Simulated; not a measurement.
Consider the substitution at a C–C bond: `F/C=C/C(F)F` + HI → `FC(F)I` + `C=CF`.

Program: an electronic-structure code. Geometries: PBE0-D4/def2-TZVP. ΔE: electronic, gas phase. CBS: MP2 limit from def2 TZ/QZ plus the TZ coupled-cluster correction, frozen cores. Functionals use def2-TZVPP. Elements past krypton have def2 core potentials. For I outer-core shells are correlated without core-valence functions, which leaves a few kJ/mol of doubt a bond. Each species was taken in one conformer, which may not be the lowest.

CCSD(T)/CBS gives +32.6 kJ/mol.

Task: Another level gave +32.6 kJ/mol. Which?
A. r2SCANh-D4/def2-TZVPP
B. CCSD(T)/def2-TZVPP
C. HF/def2-TZVPP
D. PBE/def2-TZVPP

Result: A. r2SCANh-D4 32.6, CCSD(T)/def2-TZVPP 38.9, PBE 24.1, HF/def2-TZVPP 49.6 kJ/mol.

Largest T1 diagnostic among the species: 0.012.

From BLYP to BHLYP (50 % exact exchange), in def2-TZVPP and without D4, ΔE moves by +20.2 kJ/mol. At CCSD(T), def2-SVP lies +27.0 kJ/mol from the extrapolated value and def2-TZVPP +6.3 kJ/mol. Leaving LDA and LC-ωPBE aside and taking each functional with its dispersion term where it has one, the values, not all of them listed here, spread over 18.8 kJ/mol, from BLYP-D4 to BHLYP-D4. LDA lies +12.5 kJ/mol from PBE without D4.

CCSD(T)/CBS has its own doubt, a few kJ/mol and more with outer-core shells, so smaller differences from it don't rank the levels.

Wall-clock times of runs on species here (2 to 9 atoms): BLYP-D4/def2-TZVPP single point (4 runs), 0.3 to 1.3 s each; PBE0-D4/def2-TZVP vibrational analysis (4 runs), 3.6 to 81 s each. They ran on 2 to 4 threads of Arm Neoverse V2 (where recorded). Some hosts were shared, so the times are rough. The program was a development build.
